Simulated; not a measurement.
Start from `CSC(C)F` and change one atom or group to get `BNC(C)F`.

PBE0-D4/def2-TZVP geometries, multiplicity 1. Each molecule was computed in one conformer, which needn't be the lowest.

| property | `CSC(C)F` |
| --- | --- |
| size of the dipole moment (PBE/def2-TZVPP) / D | 1.80 |
| size of the dipole moment (ωB97M-V/def2-TZVPP) / D | 1.87 |
| LUMO energy (ωB97M-V/def2-TZVPP) / eV | 2.47 |
| HOMO–LUMO gap (PBE0/def2-TZVPP) / eV | 7.55 |
| HOMO energy (ωB97M-V/def2-TZVPP) / eV | -9.00 |
| HOMO energy (PBE0/def2-TZVPP) / eV | -6.76 |

(1) What does the change do to each property? (An estimate is asked.)

Results:

(1) The calculation gave: 
| property | `BNC(C)F` | shift |
| --- | --- | --- |
| size of the dipole moment (PBE/def2-TZVPP) / D | 2.10 | 0.30 |
| size of the dipole moment (ωB97M-V/def2-TZVPP) / D | 2.10 | 0.23 |
| LUMO energy (ωB97M-V/def2-TZVPP) / eV | 1.65 | -0.82 |
| HOMO–LUMO gap (PBE0/def2-TZVPP) / eV | 8.55 | 1.00 |
| HOMO energy (ωB97M-V/def2-TZVPP) / eV | -11.11 | -2.11 |
| HOMO energy (PBE0/def2-TZVPP) / eV | -8.73 | -1.97 |

With PBE0 the HOMO falls by 1.97 eV and the LUMO falls by 0.98 eV, so the gap widens by about 0.99 eV. PBE moves the HOMO by -1.87 eV and ωB97M-V by -2.11 eV. Dipoles are sizes alone; their direction can turn.

Positive LUMOs are unbound, so they and the gaps depend on the basis.

Wall-clock times of runs on species here (12 atoms): PBE0-D4/def2-TZVPP single point (2 runs), 2.6 to 3.8 s each; B97M-V/def2-TZVPP single point, 11 s; PBE0-D4/def2-TZVP relaxation (2 runs), 23 to 24 s each; PBE0-D4/def2-TZVP vibrational analysis, 2.6 min. They ran on 4 threads of Arm Neoverse V1 or Arm Neoverse V2. The hosts were shared, so the times are rough. The program was a development build.
